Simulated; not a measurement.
Results of a calculation; reference values are marked as such.
Problem. Bk21+, 76 electrons, occupied as [Xe] 4f14 5d8. Code: a radial shooting solver on a logarithmic mesh with Libxc functionals. Model: scalar-relativistic Kohn-Sham, BLYP, spin-polarised, spherical densities, finite nucleus; open shells are filled with parallel spins first (spin-orbit coupling, left out, can overturn this in heavy ions); Fermi nuclear charge, rms radius 5.82 fm (estimated from 0.836 A^(1/3) + 0.57 fm). Some entries of the table are withheld. Estimate them.

orbital,occ.,eigenvalue (hartree),<r^2> (bohr^2)
1s up,1,-4870.989,0.0002247
1s down,1,-4870.989,0.0002247
2s up,1,-943.9747,0.003332
2s down,1,-943.9533,0.003332
2p up,3,-772.4925,0.003068
2p down,3,-772.4737,0.003068
3s up,1,-255.3210,0.02135
3s down,1,-255.3115,0.02135
3p up,3,-208.2850,0.02338
3p down,3,-208.2747,0.02338
3d up,5,-170.6836,0.01956
3d down,5,-170.6671,0.01956
4s up,1,-79.57954,0.09701
4s down,1,-79.55970,0.09701
4p up,3,-64.19374,0.1146
4p down,3,-64.17550,0.1146
4d up,5,-49.85782,0.1238
4d down,5,-49.83629,0.1237
4f up,7,-35.13305,0.1177
4f down,7,-35.11046,0.1176
5s up,1,-30.59633,0.3843
5s down,1,-30.50905,0.3836
5p up,3,-25.46694,0.4739
5p down,3,-25.36740,0.4734
5d up,5,-20.27191,(1)
5d down,3,-20.16909,(2)
6s up,0,-15.67812,(3)
6s down,0,-15.61586,(4)
6p up,0,-13.67170,1.529
6p down,0,-13.62251,1.538

Solution. 
(1) 5d up <r^2> (bohr^2): 0.5839
(2) 5d down <r^2> (bohr^2): 0.5843
(3) 6s up <r^2> (bohr^2): 1.247
(4) 6s down <r^2> (bohr^2): 1.253

Time and hardware: the run behind this took 0.3 s of wall time on one thread (processor not recorded).
